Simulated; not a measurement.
The numbers below are computed, except where a source is named.
Species: Os4+. Configuration: [Xe] 4f14 5d4.

Level of theory: Dirac Kohn-Sham, PBE, spin-unpolarised, spherical densities, point nucleus; open shells fill j = l - 1/2 first (a radial shooting solver on a logarithmic mesh with Libxc functionals).

Energy parts (eV):
total: -470167.55
kinetic: 533900.36
electron-nucleus: -1175038.31
Hartree: 180208.34
exchange-correlation: -9237.94

Orbitals (lengths in bohr, moments of r in powers of bohr; r(90%) holds 90 % of the orbital's charge):
| orbital | occ. | eigenvalue (eV) | <r> | r(90%) | <r^4> | small-component weight |
|---|---|---|---|---|---|---|
| 1s1/2 | 2 | -73815.71 | 0.01773 | 0.0323 | 5.119e-07 | 8.27e-02 |
| 2s1/2 | 2 | -12883.73 | 0.07424 | 0.116 | 0.00007579 | 1.88e-02 |
| 2p1/2 | 2 | -12335.14 | 0.06130 | 0.102 | 0.00004544 | 1.89e-02 |
| 2p3/2 | 4 | -10803.71 | 0.06950 | 0.113 | 0.00006780 | 1.69e-02 |
| 3s1/2 | 2 | -3032.864 | 0.1933 | 0.284 | 0.002782 | 6.23e-03 |
| 3p1/2 | 2 | -2787.920 | 0.1835 | 0.276 | 0.002444 | 6.17e-03 |
| 3p3/2 | 4 | -2453.939 | 0.1986 | 0.297 | 0.003286 | 5.61e-03 |
| 3d3/2 | 4 | -2044.509 | 0.1734 | 0.270 | 0.002210 | 5.50e-03 |
| 3d5/2 | 6 | -1972.178 | 0.1781 | 0.276 | 0.002417 | 5.34e-03 |
| 4s1/2 | 2 | -675.8618 | 0.4317 | 0.620 | 0.06429 | 2.07e-03 |
| 4p1/2 | 2 | -573.1330 | 0.4357 | 0.634 | 0.06964 | 1.98e-03 |
| 4p3/2 | 4 | -494.6858 | 0.4692 | 0.682 | 0.09336 | 1.77e-03 |
| 4d3/2 | 4 | -326.3525 | 0.4824 | 0.722 | 0.1166 | 1.57e-03 |
| 4d5/2 | 6 | -311.8232 | 0.4937 | 0.739 | 0.1277 | 1.51e-03 |
| 5s1/2 | 2 | -136.2661 | 1.001 | 1.43 | 1.831 | 4.93e-04 |
| 5p1/2 | 2 | -104.3317 | 1.087 | 1.57 | 2.646 | 4.17e-04 |
| 4f5/2 | 6 | -98.7740 | 0.5512 | 0.899 | 0.3038 | 1.12e-03 |
| 4f7/2 | 8 | -95.9630 | 0.5592 | 0.913 | 0.3233 | 1.10e-03 |
| 5p3/2 | 4 | -91.7378 | 1.178 | 1.71 | 3.653 | 3.59e-04 |
| 5d3/2 | 4 | -48.6286 | 1.520 | 2.28 | 11.36 | 2.14e-04 |
| 5d5/2 | 0 | -47.2324 | 1.559 | 2.33 | 12.51 | 2.04e-04 |
| 6s1/2 | 0 | -40.7173 | 2.333 | 3.30 | 51.52 | 1.07e-04 |
| 6p1/2 | 0 | -32.7206 | 2.640 | 3.74 | 85.00 | 8.54e-05 |
| 6p3/2 | 0 | -30.5588 | 2.807 | 3.97 | 107.7 | 7.77e-05 |
| 5f5/2 | 0 | -17.7440 | 3.219 | 4.81 | 220.0 | 4.42e-05 |
| 5f7/2 | 0 | -17.6937 | 3.235 | 4.82 | 223.6 | 4.40e-05 |

The highest occupied level is 5d3/2 at -48.629 eV. The density falls to 0.001 e/bohr^3 at r = 3.17 bohr.

Run on one thread of a shared host, so times are rough (Arm Neoverse V2): 0.19 s of CPU time, 0.19 s wall, 15 iterations on 2516 mesh points.
